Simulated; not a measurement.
Reactions of `[SiH3]C1(Cl)[SiH2][SiH2]1`.

Gas-phase electronic energies from the program, PBE0-D4/def2-TZVP geometries. CCSD(T)/CBS is the MP2 limit (def2-TZVPP, def2-QZVPP) plus CCSD(T) − MP2 in def2-TZVPP, frozen cores. This one scheme is used for every species, atoms too. Open shells (•) are unrestricted, without spin–orbit coupling. Spin–orbit coupling would lower the free atoms: a little for C, Cl, Si. For Ge outer-core shells are correlated without core-valence functions, so the limit isn't a true one: a few kJ/mol of doubt a bond, and 10 to 20 or more in all where bonds break to atoms. Scalar relativity is left out up to krypton. One conformer a species, not always the lowest. Close contacts that the SMILES don't draw, and that count in the energies: H···Si 1.61 Å in `[SiH3]C1(Cl)[SiH2][SiH2]1`; H···Si 1.61 Å in `ClC1[SiH2][SiH2]1`.

**Question.** Order these by ΔE at CCSD(T)/CBS, lowest first. (An estimate is asked.)
A. `[SiH3]C1(Cl)[SiH2][SiH2]1` + H₂ → `ClC1[SiH2][SiH2]1` + SiH₄
B. `[SiH3]C1(Cl)[SiH2][SiH2]1` + `O[BH][AlH2]` → `[AlH2][BH]O[SiH3]` + `ClC1[SiH2][SiH2]1`
C. `[SiH3]C1(Cl)[SiH2][SiH2]1` → `ClC1[SiH2][SiH2]1` + `[SiH2]`
D. `[SiH3]C1(Cl)[SiH2][SiH2]1` → C• + Cl• + 7 H• + 3 Si•
E. `[SiH3]C1(Cl)[SiH2][SiH2]1` + `C#CO` → `C#CO[SiH3]` + `ClC1[SiH2][SiH2]1`
F. `[SiH3]C1(Cl)[SiH2][SiH2]1` + `[OH][GeH2][OH]` → `[OH][GeH2][O][SiH3]` + `ClC1[SiH2][SiH2]1`
G. `[SiH3]C1(Cl)[SiH2][SiH2]1` + `NN` → `NN[SiH3]` + `ClC1[SiH2][SiH2]1`

**Answer.** F (-20.3 kcal/mol), E (-16.8 kcal/mol), B (-14.6 kcal/mol), G (-4.5 kcal/mol), A (-0.1 kcal/mol), C (+61.1 kcal/mol), D (+865.7 kcal/mol).

Largest T1 diagnostic: 0.015, for `ClC1[SiH2][SiH2]1`.

Wall times of runs on species here (2 to 12 atoms): PBE0-D4/def2-TZVPP single point (13 runs), 0.05 to 5 s each; PBE0-D4/def2-TZVP relaxation (13 runs), 0.15 to 54 s each; MP2/def2-QZVPP single point (8 runs), 3.4 to 28 s each; PBE0-D4/def2-TZVP vibrational analysis (11 runs), 0.15 s to 2.9 min each. They ran on 2 to 4 threads of various AMD EPYC, Arm Neoverse and Intel Xeon processors (where recorded). Some hosts were shared, and the program was a development build.
